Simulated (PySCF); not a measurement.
**Calculated NMR parameters of Cc1nccpc1C**

- Formula: C6H8NP
- SMILES: Cc1nccpc1C
- Point group of the computed structure: Cs
- Carbon signals: 6
- Proton signals: 4

Mapped SMILES: `[CH3:1][c:2]1[n:3][cH:4][cH:5][p:6][c:7]1[CH3:8]`. Hydrogens are named by the atom that carries them.

- PBE0/pcSseg-1 with gauge-including orbitals
- GFN2-xTB geometry
- program: PySCF 2.14.0 with density-fitted response routines
- non-relativistic, one computed conformer, fast rotation and ring inversion assumed for equivalent nuclei, in vacuum

References, each an isolated molecule treated in the same way: TMS for 1H (σ = 31.72 ppm) and 13C (σ = 186.93 ppm); 31P (σ = 318.38 ppm) against H3PO4; 15N (σ = 267.73 ppm) vs NH3.

| carbon | δC, type | δH (multiplicity) | HMBC from (2–3 bonds) | span of the C tensor (ppm) |
| --- | --- | --- | --- | --- |
| C1 | 28.8, CH3 | 2.81 (s) | – | 46 |
| C2 | 164.3, C | – | H(C4), H(C1), H(C8) | 224 |
| C4 | 154.8, CH | 9.19 (m) | H(C5) | 227 |
| C5 | 154.9, CH | 8.66 (m) | H(C4) | 313 |
| C7 | 169.4, C | – | H(C5), H(C1), H(C8) | 336 |
| C8 | 26.7, CH3 | 2.76 (m) | – | 30 |

Other nuclei:
| atoms | nucleus | environment | δ (ppm) | σ (ppm) |
| --- | --- | --- | --- | --- |
| P6 | 31P | phosphorus bonded to 2 C, in a 6-membered ring | 264.2 | 54.1 |
| N3 | 15N | pyridine-type ring nitrogen | 362.0 | -94.3 |

- δC 169.4: substituted aromatic carbon.
- δC 164.3: substituted aromatic carbon next to a ring nitrogen.
- δC 154.8: aromatic CH next to a ring nitrogen; the adjacent pyridine-type nitrogen withdraws density from it.
- δH 9.19: hydrogen on an aromatic CH next to a ring nitrogen; ring current plus the neighbouring ring nitrogen.
- δH 8.66: hydrogen on an aromatic CH; aromatic region.

Splittings by 31P in the carbon and heteronuclear signals aren't shown, as no couplings were computed. Shifts are as computed. Against solution values, carbons near 30 ppm lie about +3 ppm off and those near 130 ppm about +5 ppm. Of 1211 compounds with measured shifts, 218 miss one by over three times the rms of a fit or turn the order of signals round; such compounds aren't used in these exercises. Experimental scales use liquid or dissolved standards, which lie at an offset from isolated NH3 (liquid NH3: subtract about 20 ppm) and H3PO4. Unscaled 15N shifts of sp2 nitrogen come out 20 to 40 ppm too high even then. Multiplicities follow the n + 1 count of equivalent neighbours, as no J values were calculated; m marks all less simple cases, F and P coupling included.

The PBE0/pcSseg-1 NMR shielding run behind this (16 atoms in its input) needed 68 s of wall time on one thread (processor not recorded).
